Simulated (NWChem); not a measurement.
System: C3H4O3; SMILES C1(=O)OC(C)O1

The following NWChem deck was run.

```
start job
memory heap 200 mb stack 900 mb global 1100 mb
geometry units angstroms noautosym nocenter noautoz
  C     -0.496425     2.007112     0.000000
  C      0.453158     0.853965     0.000000
  O      0.203386    -0.124699     1.009757
  C     -0.011135    -1.010223     0.000000
  O     -0.283989    -2.154925     0.000000
  O      0.203386    -0.124699    -1.009757
  H     -0.328674     2.627106    -0.892304
  H     -1.534073     1.645889     0.000000
  H     -0.328674     2.627106     0.892304
  H      1.514172     1.153457     0.000000
end
basis spherical
  C library 6-31g*
  O library 6-31g*
  H library 6-31g*
end
dft
  xc m06-2x
  iterations 150
end
cosmo
  do_cosmo_smd true
  solvent meg
end
task dft energy
```

Coordinates come from a PBE0/def2-SVP optimisation. Solvent: ethylene glycol.

Level: M06-2X/6-31G* with SMD (1 M gas to 1 M solution), gas-phase geometry.

Q: Predict the main results of this run. (M06-2X/6-31G* (spherical d), SMD on the gas-phase geometry.) Quantities: solvation free energy (kcal/mol); cavity-dispersion-structure term (kcal/mol); dipole in solution (D).

A: 
```json
{
 "solvation free energy (kcal/mol)": "-1.8",
 "cavity-dispersion-structure term (kcal/mol)": "7.6",
 "dipole in solution (D)": "5.51"
}
```
